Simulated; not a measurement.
`O/C([SiH3])=C\Cl` + `CC(O)O` → `OC(O)[SiH3]` + `C/C(O)=C/Cl`  (formal exchange of groups at the Si–C bond)

Program: an electronic-structure code. Geometries: PBE0-D4/def2-TZVP. ΔE: electronic, gas phase. CCSD(T)/CBS adds triple-zeta CCSD(T) − MP2 to the extrapolated MP2 energy (def2 sets, frozen cores). Double bonds are as drawn, so ΔE can hold a change between cis and trans. DFT in def2-TZVPP. B3LYP here is the variant with VWN-RPA as its local correlation; programs differ in this. One conformer a species, not always the lowest.

```tsv
species	B3LYP-D4 energy (Eh)
`O/C([SiH3])=C\Cl`	-904.25018
`CC(O)O`	-230.38651
`OC(O)[SiH3]`	-481.76575
`C/C(O)=C/Cl`	-652.86171
```

(1) Work out ΔE.

Largest T1 diagnostic among the species: 0.013.

Results:

(1) ΔE = (-481.76575) + (-652.86171) − (-904.25018) − (-230.38651) = 0.00923 Eh = +24.2 kJ/mol. CCSD(T)/CBS gives +28.3 kJ/mol.

Wall-clock times of runs on species here: PBE0-D4/def2-TZVP vibrational analysis (3 runs), 89 s to 2.6 min each. They ran on 2 to 4 threads of Arm Neoverse V1 or Intel Xeon 6975P-C. Shared hosts; development build.
